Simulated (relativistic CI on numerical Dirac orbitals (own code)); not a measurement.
One change at a time: Fm⁷³⁺

Base calculation: Dirac-Coulomb-Breit CI, orbitals from a KLI potential per configuration, QED by a radiative potential, unscaled Slater integrals.

Configuration list (outside the closed core [Ne]): 3s²3p⁶3d⁹, 3s²3p⁵3d¹⁰, 3s3p⁶3d¹⁰, 3s²3p⁶3d⁸4s, 3s²3p⁶3d⁸4p, 3s²3p⁴3d¹⁰4s, 3s²3p⁶3d⁸4d, 3s²3p⁵3d⁹4s, 3s²3p⁶3d⁸4f, 3s²3p⁴3d¹⁰4p, 3s²3p⁶3d⁷4s², 3s²3p⁴3d¹⁰4d, 3s²3p⁵3d⁹4p, 3s3p⁵3d¹⁰4s, 3s²3p⁶3d⁷4s4p, 3s²3p⁵3d⁹4d. Levels of other configurations are missing.

Variants: (1) Breit term removed. Shifts of the energy above 3s²3p⁶3d⁹ ²D5/2, in eV, for the lowest level and the first level of each name with at least 55 % of one term (blank where a level changes its place among those of its configuration and J or its character, or is not in the variant):

```csv
Level,Base,Δ(1)
3s²3p⁶3d⁹ ²D5/2,0.00,0.00
3s²3p⁶3d⁹ ²D3/2,280.89,+4.50
3s²3p⁵3d¹⁰ ²P°3/2,860.11,+7.14
3s²3p⁵3d¹⁰ ²P°1/2,2310.30,+21.45
3s3p⁶3d¹⁰ ²S1/2,2710.51,+8.97
3s²3p⁶3d⁸4s ⁴F9/2,3277.92,+3.07
3s²3p⁶3d⁸4s ²F7/2,3282.84,+2.71
3s²3p⁶3d⁸4s ²S1/2,3325.84,-1.62
3s²3p⁶3d⁸4p ²P°1/2,3491.00,-5.77
3s²3p⁶3d⁸4s ⁴F7/2,3558.47,+7.09
3s²3p⁶3d⁸4s ⁴F5/2,3559.99,+6.70
3s²3p⁶3d⁸4s ²G9/2,3578.93,+9.14
3s²3p⁶3d⁸4s ²G7/2,3580.40,+8.65
3s²3p⁶3d⁸4s ²P1/2,3585.15,+4.28
3s²3p⁶3d⁸4p ²H°9/2,3744.07,+5.29
3s²3p⁶3d⁸4s ⁴F3/2,3847.93,+11.18
3s²3p⁶3d⁸4p ⁴G°11/2,3970.37,+4.44
3s²3p⁶3d⁸4p ⁴F°9/2,3974.88,+3.98
3s²3p⁵3d⁹4s ⁴F°9/2,4109.09,+10.24
3s²3p⁵3d⁹4s ²F°7/2,4116.34,+10.09
3s²3p⁵3d⁹4s ⁴D°7/2,4150.55,+9.78
3s²3p⁵3d⁹4s ²P°1/2,4169.18,+7.63
```

At this charge energies of transitions that change n are usually good to better than 1 %, and those within a shell (Δn = 0) to a few per cent.

Ionisation energy from the two ground configurations alone: base 9375.59 eV; Breit term removed 9386.12 eV. The NIST ASD value (theoretical) is 9370 eV.

LS names give the leading component of a level, which can be under half, so a name can repeat, a term be missing and a line seem to break the LS rules.

Of two timed runs behind this, the shorter needed 0.38 s of wall time and the longer 0.49 s, on one thread (processor not recorded).
